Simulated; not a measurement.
All-electron atom: Bk20+ in [Xe] 4f14 5d9. All-electron calculation, Dirac Kohn-Sham, BLYP, spin-unpolarised, spherical densities, point nucleus; open shells fill j = l - 1/2 first. Program: a radial shooting solver on a logarithmic mesh with Libxc functionals.

Unscreened Slater integrals over Kohn-Sham orbitals (eV). Large and small components are both included. Empty in this configuration: 6s1/2.

integral,value
"F0(5d5/2,5d5/2)",33.115
"F2(5d5/2,5d5/2)",17.638
"F4(5d5/2,5d5/2)",12.163
"F0(5d5/2,5d3/2)",33.550
"F2(5d5/2,5d3/2)",17.838
"G2(5d5/2,5d3/2)",17.768
"G4(5d5/2,5d3/2)",12.255
"F0(5d5/2,5p3/2)",34.528
"F2(5d5/2,5p3/2)",18.330
"G1(5d5/2,5p3/2)",23.156
"G3(5d5/2,5p3/2)",14.746
"F0(5d5/2,5p1/2)",36.004
"G3(5d5/2,5p1/2)",13.568
"F0(5d5/2,6s1/2)",25.837
"G2(5d5/2,6s1/2)",4.6478
"F0(5d3/2,5d3/2)",34.012
"F2(5d3/2,5d3/2)",18.089
"F0(5d3/2,5p3/2)",35.044
"F2(5d3/2,5p3/2)",18.680
"G1(5d3/2,5p3/2)",23.716
"G3(5d3/2,5p3/2)",15.125
"F0(5d3/2,5p1/2)",36.625
"G1(5d3/2,5p1/2)",22.646
"F0(5d3/2,6s1/2)",26.007
"G2(5d3/2,6s1/2)",4.2447
"F0(5p3/2,5p3/2)",36.211
"F2(5p3/2,5p3/2)",19.534
"F0(5p3/2,5p1/2)",38.008
"G2(5p3/2,5p1/2)",19.063
"F0(5p3/2,6s1/2)",26.388
"G1(5p3/2,6s1/2)",3.0844
"F0(5p1/2,5p1/2)",40.287
"F0(5p1/2,6s1/2)",26.985
"G1(5p1/2,6s1/2)",2.4960
"F0(6s1/2,6s1/2)",22.616

Time and hardware: the calculation behind this needed 0.18 s of wall time on one thread (processor not recorded).
